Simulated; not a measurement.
Values are calculated unless marked as measured or tabulated.
Task: The table gives one normalised radial function P(r) = r R(r) of Hs in [Rn] 5f14 6d7 7s1 (r in bohr). Level of theory: scalar-relativistic Kohn-Sham, LDA (Slater exchange, Perdew-Wang correlation), spin-polarised, spherical densities, finite nucleus; open shells are filled with parallel spins first (spin-orbit coupling, left out, can overturn this in heavy ions); Fermi nuclear charge, rms radius 5.97 fm (estimated from 0.836 A^(1/3) + 0.57 fm) (a radial shooting solver on a logarithmic mesh with Libxc functionals).

| r | P |
|---|---|
| 0.00102 | 0.0050 |
| 0.001197 | 0.0064 |
| 0.001404 | 0.0081 |
| 0.001648 | 0.0104 |
| 0.001918 | 0.0130 |
| 0.002251 | 0.0165 |
| 0.002642 | 0.0210 |
| 0.003076 | 0.0262 |
| 0.003609 | 0.0330 |
| 0.004236 | 0.0414 |
| 0.004931 | 0.0511 |
| 0.005787 | 0.0635 |
| 0.006791 | 0.0782 |
| 0.007969 | 0.0953 |
| 0.009277 | 0.1138 |
| 0.01089 | 0.1352 |
| 0.01278 | 0.1576 |
| 0.01487 | 0.1785 |
| 0.01745 | 0.1976 |
| 0.02048 | 0.2105 |
| 0.02384 | 0.2130 |
| 0.02798 | 0.2005 |
| 0.03284 | 0.1678 |
| 0.03853 | 0.1116 |
| 0.04486 | 0.0363 |
| 0.05264 | -0.0604 |
| 0.06178 | -0.1618 |
| 0.07192 | -0.2431 |
| 0.0844 | -0.2871 |
| 0.09904 | -0.2639 |
| 0.1153 | -0.1676 |
| 0.1353 | 0.0011 |
| 0.1588 | 0.1974 |
| 0.1863 | 0.3524 |
| 0.2169 | 0.3943 |
| 0.2546 | 0.2846 |
| 0.2987 | 0.0320 |
| 0.3478 | -0.2631 |
| 0.4081 | -0.5064 |
| 0.4789 | -0.5608 |
| 0.5575 | -0.3891 |
| 0.6543 | -0.0177 |
| 0.7678 | 0.4279 |
| 0.901 | 0.8065 |
| 1.049 | 1.0128 |
| 1.231 | 1.0407 |
| 1.445 | 0.9104 |
| 1.682 | 0.7057 |
| 1.973 | 0.4759 |
| 2.316 | 0.2821 |
| 2.696 | 0.1514 |
| 3.164 | 0.0681 |
| 3.713 | 0.0260 |
| 4.357 | 0.0082 |
| 5.072 | 0.0022 |
| 5.952 | 0.0005 |
| 6.985 | 0.0001 |
| 8.132 | 0.0000 |
| 9.543 | 0.0000 |

Which n and l does it have? It may be an empty orbital.

Result: n = 6, l = 1: the number of nodes gives n - l - 1 = 4, the rise at small r (about r^(l+1), flatter next to the nucleus through relativity) gives l, and the extent must fit the shell. The curve is that of 6p up; the table hardly tells the two spins apart. 6p up: eigenvalue -46.650 eV, 4 radial nodes at r = 0.0478, 0.135, 0.304, 0.659 bohr, <r> = 1.30 bohr, 90 % of the charge inside 1.87 bohr.

The calculation behind this took 0.47 s of wall time on one thread (processor not recorded).
